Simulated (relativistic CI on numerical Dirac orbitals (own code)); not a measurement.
# Magnetism of Es³⁺, 5f10, in a crystal field

Calculated by Dirac-Coulomb-Breit CI, KLI orbitals optimised for each configuration, model QED (radiative potential, 1s self-energy scaled to tabulated hydrogen-like ionisation energies), valence Slater integrals scaled by 0.85, one configuration in a parametric crystal field (own radial code).

Field parameters in Wybourne normalisation; cubic f-shell fields have B⁴₄ = √(5/14) B⁴₀ and B⁶₄ = −√(7/2) B⁶₀. The field is a parameter set, without covalency.

S is read from ⟨S²⟩ = S(S + 1).

Powder χT (cm³ K mol⁻¹) by Van Vleck's formula, with temperature-independent terms:

```
                                                                            Field    2 K   5 K  10 K  20 K  50 K  100 K  200 K  300 K
D3d, B20 = 1680, B40 = -1010, B43 = 2500, B60 = -540, B63 = 1510, B66 = 1810 cm⁻¹    5.1  5.79  6.87  8.34  10.2   11.3   12.2   12.6
D3d, B20 = -1340, B40 = 2170, B43 = 1920, B60 = 1770, B63 = 1770, B66 = 1840 cm⁻¹   2.95  3.97  5.35  7.25  9.67   10.8   11.9   12.4
D3d, B20 = -1980, B40 = -450, B43 = -330, B60 = 1110, B63 = 1230, B66 = -830 cm⁻¹   1.32   3.3   6.1  8.57  10.3   11.4   12.4   12.8
                         D3h, B20 = 2010, B40 = -450, B60 = -830, B66 = -370 cm⁻¹   9.11  9.28  9.55  10.1  11.4   12.5   13.1   13.2
           D4h, B20 = 4150, B40 = 4370, B44 = 1620, B60 = -1120, B64 = -1470 cm⁻¹   8.44  10.8  11.4  11.6    12   12.4   12.7   12.9
                                                  Oh, B40 = 6250, B60 = 2020 cm⁻¹  0.405  1.01  2.03  4.03  8.23   10.3   11.3   11.8
```

**Question.** For D3d, B20 = -1980, B40 = -450, B43 = -330, B60 = 1110, B63 = 1230, B66 = -830 cm⁻¹: what effective moment follows at 300 K?

**Answer.** μ_eff = √(8χT) = 10.13 μB. The LS value g√(J(J + 1)) of the free ion's 5I_8 level is 10.61 μB. The level holds only 76 % of that term, so intermediate coupling accounts for much of any difference.
